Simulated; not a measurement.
A set of 12 reactions (ligand exchange), with CCSD(T)/CBS values in kJ/mol:

```
                                                                     reaction      ΔE
                                 `FBBF` + `[OH][InH2]` → `FB[O][InH2]` + `BF`  -214.7
                           `[ZnH][Br]` + `C[SiH2]O` → `C[SiH2][O][ZnH]` + HBr    82.9
                               `ClBB[SeH]` + `C[SeH]` → `C[Se]BCl` + `B[SeH]`   -94.8
                                  `[F][Ge][Cl]` + CH₃OH → `C[O][Ge][F]` + HCl    20.0
                                `[SiH3]B[SiH2]Cl` + H–F → `FB[SiH2]Cl` + SiH₄  -142.1
  `FC([SiH3])[SiH2]S` + `O[SiH2][SiH3]` → `[SiH3][SiH2]O[SiH2]S` + `FC[SiH3]`  -127.1
                            `FBBF` + `C[Si](C)(C)O` → `C[Si](C)(C)OBF` + `BF`  -198.1
    `[F][Ga]([Cl])[Cl]` + `O=C/C=C\O` → `[Cl][Ga-]1([Cl])[O]C=CC=[O+]1` + H–F   -96.5
        `C[SiH2][SnH3]` + `S[SiH2][GaH2]` → `C[SiH2]S[SiH2][GaH2]` + `[SnH4]`   -44.7
`Cl[SiH2][CH2][GaH2]` + `CN[SiH2]Cl` → `CN([SiH2]Cl)[SiH2]Cl` + `[CH3][GaH2]`   -36.6
                        `[Cl][GeH3]` + `[OH][GeH3]` → `[GeH3][O][GeH3]` + HCl    36.9
     `O[SiH](F)[O][GeH3]` + `[SiH3][SeH]` → `[SiH3][Se][GeH3]` + `O[SiH](O)F`   -24.9
```

Program: an electronic-structure code. Geometries: PBE0-D4/def2-TZVP. ΔE: electronic, gas phase. CCSD(T)/CBS adds triple-zeta CCSD(T) − MP2 to the extrapolated MP2 energy (def2 sets, frozen cores). This one scheme is used for every species. Functionals use def2-TZVPP. B3LYP here is the variant with VWN-RPA as its local correlation; programs differ in this. def2 core potentials past Kr. For Br, Ga, Ge, In, Se, Sn outer-core shells are correlated without core-valence functions, which leaves a few kJ/mol of doubt a bond. Scalar relativity is left out up to krypton. One conformer a species, not always the lowest. Close contacts that the SMILES don't draw, and that count in the energies: Ga···Cl 2.78 Å in `Cl[SiH2][CH2][GaH2]`.

Task: Give the mean, mean absolute and largest difference (level minus CCSD(T)/CBS, kJ/mol) for: PBE-D4, r2SCAN-D4, B3LYP-D4, ωB97M-V, B2PLYP, PBE, PBE0, B3LYP, MP2/def2-TZVPP, CCSD(T)/def2-TZVPP, HF/def2-QZVPP, SCS-MP2/def2-QZVPP, HF/CBS(def2), CCSD/CBS(def2). (Estimate.)

Result: The calculation gave: 
```tsv
level	mean	mean absolute	largest
PBE-D4	7.6	9.1	24.7
r2SCAN-D4	1.3	3.6	11.8
B3LYP-D4	0.5	4.3	-11.6
ωB97M-V	0.7	4.5	-12.5
B2PLYP	0.5	4.8	-16.8
PBE	10.6	12.1	37.6
PBE0	8.0	9.3	20.2
B3LYP	5.3	8.7	29.1
MP2/def2-TZVPP	-5.0	5.0	-8.5
CCSD(T)/def2-TZVPP	-1.9	3.0	-7.1
HF/def2-QZVPP	-0.8	13.7	-29.8
SCS-MP2/def2-QZVPP	-3.0	4.7	-10.8
HF/CBS(def2)	-0.8	13.7	-29.9
CCSD/CBS(def2)	0.8	1.9	3.4
```

The largest T1 diagnostic in the set is 0.018, for `O=C/C=C\O` (customary mark 0.02).

CCSD(T)/CBS is a level of theory with its own doubt, and the functionals carry their triple-zeta basis error, so these figures describe this set and don't rank the functionals.

Wall-clock times of runs on species here (2 to 17 atoms): PBE-D4/def2-TZVPP single point (44 runs), 0.2 to 8 s each on 2 to 4 threads, plus one NVIDIA H100 GPU for 4 of the runs; r2SCAN-D4/def2-TZVPP single point (44 runs), 0.5 to 13 s each on 2 to 4 threads, plus one NVIDIA H100 GPU for 4 of the runs; MP2/def2-QZVPP single point (29 runs), 4.7 to 55 s each on 2 to 4 threads, plus one NVIDIA H100 GPU for 5 of the runs; PBE0-D4/def2-TZVP vibrational analysis (38 runs), 1.2 s to 5.2 min each on 2 to 4 threads, plus one NVIDIA H100 GPU for 4 of the runs. They ran on various AMD EPYC, Arm Neoverse and Intel Xeon processors (where recorded). Some hosts and some GPUs were shared, and the program was a development build.
